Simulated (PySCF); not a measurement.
## Worked example: entropy of an ideal gas

sulfur tetrafluoride anion (F₄S), SMILES FS(F)(F)F (connectivity only; charge and spin as stated), charge -1, multiplicity 2.

Geometry optimised at PBE-D3(BJ)/def2-SVPD to a distorted see-saw minimum of Cs symmetry; other shapes, such as a square pyramid, were not compared. The spin state was assumed, not searched.

PBE-D3(BJ)/def2-SVPD run with PySCF 2.14.0 gives the harmonic wavenumbers 149, 154, 192, 280, 357, 389, 454, 575, 690 cm⁻¹ and the rotational temperatures 0.2258, 0.1495, 0.1273 K. The molar mass is 108.05 g/mol, the symmetry number 1, the spin multiplicity 2.

Q: Work out the entropy at 298.15 K and 1 atm in the rigid-rotor, harmonic-oscillator model.

A: 
Translation (Sackur–Tetrode at 1 atm): S = R[1.5 ln M + 2.5 ln T − 1.16487] = 167.1 J/(mol K).
Rotation: q = (√π/σ) T^1.5/√(θA θB θC) = 139000, S = R[ln q + 3/2] = 110.9 J/(mol K).
Vibration: with u = 1.4388 ν/T, each mode gives R[u/(e^u − 1) − ln(1 − e^−u)]:
```
ν (cm⁻¹)  modes     u  S (J/(mol K))
--------  -----  ----  -------------
149           1  0.72          11.23
154           1  0.74          10.97
192           1  0.93           9.24
280           1  1.35           6.42
357           1  1.72           4.75
389           1  1.88           4.20
454           1  2.19           3.28
575           1  2.77           2.07
690           1  3.33           1.33
```
These are all the modes. Sum 53.5 J/(mol K).
Spin: R ln 2 = 5.8 J/(mol K).
Total 337.3 J/(mol K); the program's own thermochemistry gives 337.4. Translation makes up 50 % and vibration 16 %. Anharmonicity, hindered rotation and orbital degeneracy are left out.
